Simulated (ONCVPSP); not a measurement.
# What one change does to a pseudopotential (Pa (Z = 91), ONCV)

| Property | Result |
| --- | --- |
| Element | protactinium (Pa) |
| Generator | ONCVPSP 4.0.1 |
| Type | optimised norm-conserving Vanderbilt (ONCV) |
| Functional | PBE |
| Relativity | scalar-relativistic |
| Frozen core | [Xe] 4f14 5d10 |
| Valence charge | 13 |
| Reference configuration | 5f2 6s2 6p6 6d2 7s1 |
| Partial waves | 6s+7s: rc 2.70 bohr, ncon 3, nbas 7, qcut 4.1 1/bohr, 2 projectors; 6p: rc 2.35 bohr, ncon 3, nbas 7, qcut 6.6 1/bohr, 2 projectors, debl 2.9 Ha; 6d: rc 2.95 bohr, ncon 5, nbas 9, qcut 3.6 1/bohr, 2 projectors, debl 0.5 Ha; 5f: rc 1.85 bohr, ncon 4, nbas 9, qcut 7.8 1/bohr, 2 projectors, debl 3.9 Ha |
| Local potential | polynomial inside 1.55 bohr (lpopt 5, dvloc0 0 Ha) |
| Core correction | none |

Change: s: qcut 3.5; p: qcut 5.6; d: qcut 3; f: qcut 6.6.

Cutoffs: the cutoffs (Ha) at which the residual kinetic energy of the hardest occupied pseudo-wave falls to 1 and 0.1 mHa per electron; they do not see the model core or the augmentation charge, which bear on the density cutoff. Errors are all-electron minus pseudo energies relative to the spin-unpolarised reference configuration.

Question: Predict the effect on cutoff, ghosts and configuration errors.

Answer: The potential gets harder (28 Ha and 40 Ha → 67 Ha and 102 Ha); both files keep a bound ghost (s); of the 3 tests that both files solve, the error grows in 1 and shrinks in 0 by more than 15 % and 0.3 meV (median size 4.5 → 5.1 meV).

| quantity | base | changed |
| --- | --- | --- |
| cutoff, loose | 28 Ha | 67 Ha |
| cutoff, tight | 40 Ha | 102 Ha |
| loose cutoff by channel | s 5.0 Ha, p 13 Ha, d 4.3 Ha, f 28 Ha | s 3.0 Ha, p 10 Ha, d 4.2 Ha, f 67 Ha |
| bound ghosts | s | s |
| GHOST(+) flags under 300 eV | p at 121.6 eV | p at 109.2 eV |
| tests with a reliable result | 3 of 4 | 3 of 4 |
| error for 5f2 6s2 6p6 6d1 7s2, meV [ΔE -1.86 eV] | -4.5 | -5.1 |
| error for 5f2 6s2 6p6 6d1 7s1, meV [ΔE 4.73 eV] | -3.2 | -3.2 |
| error for 5f1 6s2 6p6 6d2 7s1, meV [ΔE 6.19 eV] | +118 | +151 |
| s: phases at 2.74 bohr within 0.05 rad from the reference energy up to (Ha; the scan ends near 5) | 3.3 | 3.1 |
| p: phases at 2.39 bohr within 0.05 rad from the reference energy up to (Ha; the scan ends near 5) | 4.3 | 3.7 |
| d: phases at 2.99 bohr within 0.05 rad from the reference energy up to (Ha; the scan ends near 5) | 1.6 | 1.6 |
| f: phases at 1.88 bohr within 0.05 rad from the reference energy up to (Ha; the scan ends near 5) | to the end of the scan | to the end of the scan |

 A true bound ghost makes a file unfit for plane-wave use even where its test errors are small: the radial tests pick states by their node count and pass the ghost by.

Of two timed runs behind this, the shorter took 8.3 s of wall time and the longer 8.6 s, on one thread (processor not recorded).
